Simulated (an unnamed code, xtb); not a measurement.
One start relaxed at several levels (xtb for GFN2-xTB, else the unnamed code in def2-TZVP; the unnamed code runs restricted): [H5O4Si]+ (intended: SMILES O[Si](O)(O)[OH2+]), torsions set: O1-Si2-O5-H9 = 0 deg, O5-Si2-O3-H7 = -60 deg.

```xyz
10

O      0.8096     1.3840     0.4506
Si     0.0247     0.2739    -0.3638
O      0.7916    -0.7185    -1.3447
O     -1.4700     0.7004    -0.6839
O     -0.3548    -1.0464     0.8395
H      1.7328     1.4065     0.7006
H      1.5635    -1.2519    -1.1757
H     -1.7916     1.5504    -0.9785
H     -0.0480    -0.9012     1.7462
H     -1.2578    -1.3973     0.8100
```
Charge +1, spin multiplicity 1.

Bonds are judged by distance (1.2 times the sum of covalent radii, 1.32 for bridging hydrogen, 1.5 where pieces are held stiffly; atoms across a flat four-ring of two O, N, S or halogen bridges, and doubly bridged s-block atoms, are not joined).

```tsv
level	first stationary point	lowering from it (kcal/mol)	final structure	point group	O–Si bonds (Å)	O–H bonds (Å)	lowest mode (cm⁻¹)	rough cost (core-s, shared machine)
GFN2-xTB	minimum	0.0	same bonds	C1	1.584 to 1.840	0.955 to 0.969	74	-
PBE	minimum	0.0	same bonds	C1	1.606 to 1.838	0.971 to 0.981	90	300
PBE0	minimum	0.0	same bonds	C1	(withheld)	(withheld)	96	700
```

**Question.** Estimate the withheld PBE0 entries.

**Answer.** 
- PBE0, O–Si bonds (Å): 1.589 to 1.808
- PBE0, O–H bonds (Å): 0.960 to 0.970
